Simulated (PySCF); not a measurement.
First-order multiplets

Atoms are numbered as in `[F:1][C:2]1=[CH:3][c:4]2[cH:5][cH:6][cH:7][cH:8][c:9]2[CH2:10][CH2:11]1`. Hydrogens are named by the atom that carries them.

PySCF 2.14.0 with density-fitted response routines calculation with NMR shieldings at CAM-B3LYP/pcSseg-2/GIAO, J couplings at B3LYP/pcJ-1 (spin–dipole term only in couplings to heteroatoms) and structure optimised with PBE0-D3(BJ)/def2-SVP; single conformer, no solvent model, fast rotation and ring inversion assumed for equivalent nuclei, no relativistic terms.

Referencing at the same level of theory: 1H (31.34 ppm), 13C (182.55 ppm) against TMS; 19F (186.01 ppm) against CFCl3.

Spectrometer: 400 MHz for 1H. First-order analysis; couplings under 1 Hz (under 4 Hz in carbon signals) are ignored, and nearly equal couplings are merged; the smaller ones broaden or split the lines further.

Task: What pattern does H(C3) show (1H)?

Result: A doublet of triplets at δ 6.27: 11.7 Hz to F1 (1 × 19F, 3 bonds away), 1.9 Hz to H(C11) (2 × 1H, 4 bonds away). Lines in Hz from the centre (relative intensity): +7.8 (1), +5.8 (2), +4.0 (1), -4.0 (1), -5.8 (2), -7.8 (1). The outer lines are 15.5 Hz apart, the sum of the couplings kept, or 0.039 ppm at this field.

Task: What pattern does C6 show in the proton-coupled 13C spectrum?

Result: A doublet of doublets at δ 139.7: 166.8 Hz to H(C6) (1 × 1H, 1 bond away), 8.1 Hz to H(C8) (1 × 1H, 3 bonds away). Lines in Hz from the centre (relative intensity): +87.5 (1), +79.3 (1), -79.3 (1), -87.5 (1). The outer lines are 174.9 Hz apart, the sum of the couplings kept, or 1.739 ppm at this field.

Task: What pattern does F1 show (19F)?

Result: A doublet of quintets at δ -97.2: 11.7 Hz to H(C3) (1 × 1H, 3 bonds away), 3.2 Hz to H(C11) and H(C10) (4 × 1H, 3 or 4 bonds away). Lines in Hz from the centre (relative intensity): +12.2 (1), +9.1 (4), +5.8 (6), +2.6 (4), +0.6 (1), -0.6 (1), -2.6 (4), -5.8 (6), -9.1 (4), -12.2 (1). The outer lines are 24.5 Hz apart, the sum of the couplings kept, or 0.065 ppm at this field.

Task: What pattern does C8 show in the proton-coupled 13C spectrum?

Result: A doublet of doublets of triplets at δ 139.6: 163.2 Hz to H(C8) (1 × 1H, 1 bond away), 8.4 Hz to H(C6) (1 × 1H, 3 bonds away), 4.1 Hz to H(C10) (2 × 1H, 3 bonds away). Lines in Hz from the centre (relative intensity): +89.9 (1), +85.8 (2), +81.7 (1), +81.5 (1), +77.4 (2), +73.3 (1), -73.3 (1), -77.4 (2), -81.5 (1), -81.7 (1), -85.8 (2), -89.9 (1). The outer lines are 179.8 Hz apart, the sum of the couplings kept, or 1.788 ppm at this field.

Unscaled 3J(H,H) at this level run about 10 % above measured values.

Wall-clock times with 20 atoms in the input: B3LYP/pcJ-1 indirect spin-spin coupling, 80 s; CAM-B3LYP/pcSseg-2 NMR shielding, 2.4 min. They ran on 2 threads of Intel Xeon Platinum 8488C. This isn't a like-for-like benchmark. The hosts were shared with other jobs, which can slow a run.
